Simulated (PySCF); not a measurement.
Results of a calculation; reference values are marked as such.
## C3H11GeOSi

C3H11GeOSi is a small molecule (built as: Ge site whose three back bonds go to OSiH3, CH3, CH3; end group CH2), neutral, doublet. The structure, one conformer, was relaxed in the gas phase by PBE0-D3(BJ)/def2-SVP. No frequency run checks that it is a minimum.

SMILES: [CH2][Ge]([CH3])([CH3])[O][SiH3]

```xyz
17

Ge   -0.528    0.001    0.065
O     1.120    0.160    0.768
Si    2.623    0.385    0.121
C    -0.705   -1.810   -0.615
C    -1.710    0.385    1.555
C    -0.677    1.287   -1.360
H     2.887   -0.570   -1.006
H     2.796    1.774   -0.414
H     3.641    0.155    1.188
H    -1.675   -1.937   -1.120
H     0.095   -2.025   -1.339
H    -0.637   -2.538    0.206
H    -1.601    1.432    1.870
H    -2.758    0.203    1.278
H    -1.449   -0.265    2.403
H    -0.845    0.999   -2.404
H    -0.580    2.363   -1.178
```
Atoms count from 1 in this order.

EPR values by unrestricted B3LYP, IGLO-III on C O Si, def2-TZVP-core on Ge, pcH-1 on H (-core: s and p functions uncontracted, three tight s functions added).

(1) Predict g and the largest hyperfine couplings. Where does the spin sit?

(2) How do the isotropic couplings move with BHandHLYP?

Results:

(1) g = 1.9998, 2.0022, 2.0035. The spin sits on C6 (108 %, bonded to 1 Ge + 2 H) by Mulliken populations.
| atom | isotope | isotropic (MHz) | dipolar, principal values (MHz) |
| --- | --- | --- | --- |
| C6 | 13C | 82.6 | -75.8, -74.8, 150.5 |
| H16 | 1H | -59.0 | -36.9, -0.6, 37.5 |
| H17 | 1H | -58.3 | -36.7, -0.9, 37.6 |
| O2 | 17O | -10.7 | -8.6, 4.3, 4.3 |
| Ge1 | 73Ge | 15.6 | -1.7, -0.5, 2.3 |
| C5 | 13C | 12.1 | -1.7, -1.7, 3.3 |

(2) C6 82.6 to 105.1 MHz, H16 -59.0 to -68.4 MHz, H17 -58.3 to -67.2 MHz, O2 -10.7 to -10.8 MHz.

Hyperfine couplings lack scalar relativity, which matters from Cu on.

Of two timed runs behind this (inputs of 17 atoms), the shorter took 4 min of wall time and the longer 4.4 min, on one thread of Intel Xeon Platinum 8259CL. The hosts were shared with other jobs.
